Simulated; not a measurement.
[closo-3-(CN)B8H7]2- (CH₇B₈N²⁻), 17 atoms. Hardware: 4 threads of INTEL XEON PLATINUM 8581C on a shared host.

Correlated methods freeze 10 core orbitals. A multiply charged anion in the gas phase is held together partly by the finite basis.

(1) How many basis functions does each of these runs have, and roughly what does it cost? r2SCAN-D4/def2-TZVPD, charge -2 singlet, energy, from earlier orbitals; RPA@PBE/def2-SVPD, charge -2 singlet, energy, from earlier orbitals; MP2/def2-SVPD, charge -2 singlet, energy, from earlier orbitals; BLYP-D4/def2-TZVPD, charge -2 singlet, energy, from earlier orbitals; PBE0-D4/def2-SVPD, charge -2 singlet, relaxation, 7 steps; PBE0-D4/def2-TZVPD, charge -2 singlet, energy, from earlier orbitals; HF/STO-3G, charge -2 singlet, energy; B3LYP-D4/def2-TZVPD, charge -2 singlet, energy, from earlier orbitals; LDA (SPW92)/def2-TZVPD, charge -2 singlet, energy, from earlier orbitals; PBE-D4/def2-TZVPD, charge -2 singlet, energy and forces, from earlier orbitals.

Answers

(1) Other jobs shared the machine, so times can vary by a factor of up to 3. A dash marks memory too small to be measured apart from the calling script's.

```tsv
run	functions	fitting or Cholesky vectors	wall time	peak host memory (GiB)
HF/STO-3G, charge -2 singlet, energy	57	782	0.3 s	–
LDA (SPW92)/def2-TZVPD, charge -2 singlet, energy, from earlier orbitals	433	2030	4.2 s	0.77
MP2/def2-SVPD, charge -2 singlet, energy, from earlier orbitals	256	2543	6 s	1.1
PBE-D4/def2-TZVPD, charge -2 singlet, energy and forces, from earlier orbitals	433	2030	7.5 s	0.78
BLYP-D4/def2-TZVPD, charge -2 singlet, energy, from earlier orbitals	433	2030	8 s	0.77
RPA@PBE/def2-SVPD, charge -2 singlet, energy, from earlier orbitals	256	2543	9 s	1.1
r2SCAN-D4/def2-TZVPD, charge -2 singlet, energy, from earlier orbitals	433	2030	9 s	0.82
PBE0-D4/def2-TZVPD, charge -2 singlet, energy, from earlier orbitals	433	2030	12 s	1.5
B3LYP-D4/def2-TZVPD, charge -2 singlet, energy, from earlier orbitals	433	2030	13 s	1.5
PBE0-D4/def2-SVPD, charge -2 singlet, relaxation, 7 steps	256	2064	35 s	1.1
```

Hardware used for the timed runs behind this: 4 threads of Intel Xeon Platinum 8581C. The machines were shared with other jobs. The program was a development build.
